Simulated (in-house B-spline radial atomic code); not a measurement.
A run on Er (an excited or competing configuration) that did not converge. Method: scalar-relativistic (X2C) wB97X, spin-polarised, spherical fractional occupations, exact exchange averaged over the configuration, Fermi nucleus of rms radius 5.2516 fm; computed with an all-electron radial atomic-structure program (B-spline basis).

Command:
```bash
python run_scf.py task.json out
```
Settings (nuclear radius in fm, mass in u):
```
Z                68
configuration    [Xe] 4f12 6s1 7d1
hamiltonian      x2c
method           wb97x
spin_polarised   True
nucleus          fermi
rms_radius       5.2516
atomic_mass      165.9303
speed_of_light   137.035999084
exact_exchange   averaged over the configuration
```

First and last ten iterations of the last attempt (damped for 15 steps, keeping 80 % of the old Fock matrix, then DIIS):
```
 iter        energy (Eh)    residual
    1      -13085.737775    5.06e-01
    2      -13086.458944    9.08e-02
    3      -13086.520183    6.14e-02
    4      -13086.547494    4.31e-02
    5      -13086.561299    3.08e-02
    6      -13086.568288    2.22e-02
    7      -13086.572522    1.60e-02
    8      -13086.574468    1.16e-02
    9      -13086.575854    8.46e-03
   10      -13086.576493    6.15e-03
  111      -13086.578041    6.87e-04
  112      -13086.577893    1.63e-03
  113      -13086.577933    1.50e-03
  114      -13086.577604    1.99e-03
  115      -13086.578154    7.06e-04
  116      -13086.577945    1.55e-03
  117      -13086.577994    1.26e-03
  118      -13086.578029    1.17e-03
  119      -13086.578028    1.38e-03
  120      -13086.578163    1.38e-03
 not converged after 120 iterations
```

The smallest residual met was 5.5e-04; the threshold is about 7e-07. No energy from this run should be used. Run time, properties included: 24 s on 1 thread of Intel(R) Xeon(R) 6975P-C (shared host).
